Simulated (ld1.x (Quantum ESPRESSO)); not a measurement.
BP86 TM dataset for actinium (Ac), fully relativistic all-electron reference.

actinium (Ac), norm-conserving Troullier–Martins (Kleinman–Bylander form), made with ld1.x (Quantum ESPRESSO) 7.5 (BP86, fully relativistic). Core [Xe] 4f14 5d10, reference 5f0 6s2 6p6 6d1 7s1 7p0 (charge +1). Waves: 6s (bound): rc 2.45 bohr; 6p (bound): rc 3.30 bohr; 5f (bound, empty): rc 2.15 bohr; 6d (bound): rc 4.20 bohr. Local part: the d channel. Core correction: a·sin(br)/r model core inside 1.52 bohr.

Open shells are filled in proportion to 2j + 1 (rel_dist='average').

Occupied shells without a wave of their own: 7s. They enter only through the test configuration that unscreens the potential, and ld1.x also counts them in the model core charge.

All-electron outer shells of the reference configuration (BP86, scalar-relativistic, ld1.x):

```csv
shell,level (eV),outermost node (bohr),outermost maximum (bohr)
5p,-181.09,0.43,0.75
5d,-86.05,0.45,0.86
6s,-46.52,0.83,1.45
6p,-25.99,0.95,1.75
7s,-8.87,1.89,3.57
6d,-7.60,1.17,2.58
5f,-5.73,0.47,1.25
7p,-5.26,2.36,4.65
```

(1) Estimate the cutoffs (Ry, on a coarse ladder) from which the occupation-weighted sum of valence levels, in a spherical-Bessel basis at the reference potential, stays within 10 and 1 mRy of its value at 400 Ry.

(2) What does a ghost test show?

(3) Which valence shell sets the plane-wave cutoff?

(4) Tests: 5f0 6s2 6p6 6d1 7s2 7p0; 5f0 6s2 6p6 6d1 7s0 7p0; 5f0 6s2 6p6 6d0 7s0 7p0; 5f0 6s2 6p6 6d2 7s0 7p0; 5f0 6s2 6p6 6d1 7s0 7p2; 5f0 6s2 6p6 6d2 7s1 7p0; 5f1 6s2 6p6 6d1 7s0 7p0. Which has the largest error in its energy relative to the reference configuration, and how large is it?

Results:

(1) 21 Ry and 35 Ry. The cutoffs count occupied waves only; the empty 5f level needs 55 Ry at the loose tolerance.

(2) No extra level below or beside the all-electron valence levels (s, p1/2, p3/2, f5/2, f7/2, d3/2, d5/2 tested).

(3) 6s: its level needs 30 Ry to come within 1 mRy, against 8 Ry for 7s.

(4) 5f0 6s2 6p6 6d0 7s0 7p0, with -2313 meV (all-electron minus pseudo) on +28.47 eV.

ld1.x takes every shell without a wave as core, so the model core holds the 7s electrons as well and exchange and correlation see them twice. This cancels in the reference configuration, but the file is broken for other ones, and its errors say nothing about a proper core correction.

The calculation behind this took 5.3 s on one thread (processor not recorded).
